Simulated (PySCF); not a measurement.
Compound: C4H3F3Si.
Numbering: `[CH2:1]=[C:2]([F:3])[C:4]#[C:5][SiH:6]([F:7])[F:8]` (hydrogens: H9, H10 on C1; H11 on Si6)

Theory: PBE0-D3(BJ)/def2-SVP geometry optimisation, gas phase (PySCF).

Q: List the bond lengths and angles at this level.

A: 
```json
{"bond": "C1=C2", "length (pm)": "133.5"}
{"bond": "C2–F3", "length (pm)": "133.4"}
{"bond": "C2–C4", "length (pm)": "142.6"}
{"bond": "C4≡C5", "length (pm)": "122.0"}
{"bond": "C5–Si6", "length (pm)": "181.4"}
{"bond": "Si6–F7, Si6–F8", "length (pm)": "160.9"}
{"bond": "C1–H9", "length (pm)": "108.9"}
{"bond": "C1–H10", "length (pm)": "109.1"}
{"bond": "Si6–H11", "length (pm)": "147.3"}
```

Bonds in one row agree within 1 pm and their mean is given. A selection of angles:
```json
{"angle": "C1–C2–F3", "degrees": "121.1"}
{"angle": "C1–C2–C4", "degrees": "124.7"}
{"angle": "F3–C2–C4", "degrees": "114.2"}
{"angle": "C2–C4–C5", "degrees": "179.3"}
{"angle": "C4–C5–Si6", "degrees": "178.2"}
{"angle": "C5–Si6–F7", "degrees": "109.4"}
{"angle": "F7–Si6–F8", "degrees": "106.7"}
```

The 3 C–C bonds span 1.220 Å (C4≡C5, drawn triple) to 1.426 Å (C2–C4, drawn single), a spread of 0.206 Å. Si6 (fluorine-bound silicon) is tetrahedral (angles from 106.7° to 112.8°).

Point group: near Cs, missed by 0.29 Å at most; the miss may be what the optimiser left on a soft mode. Stationary, but not proved a minimum.

Run time: the PBE0-D3(BJ)/def2-SVP geometry optimisation behind this (11 atoms in its input) took 2.3 min of wall time on one thread of Arm Neoverse N1, with a peak memory of 0.55 GiB. The host was shared with other jobs.
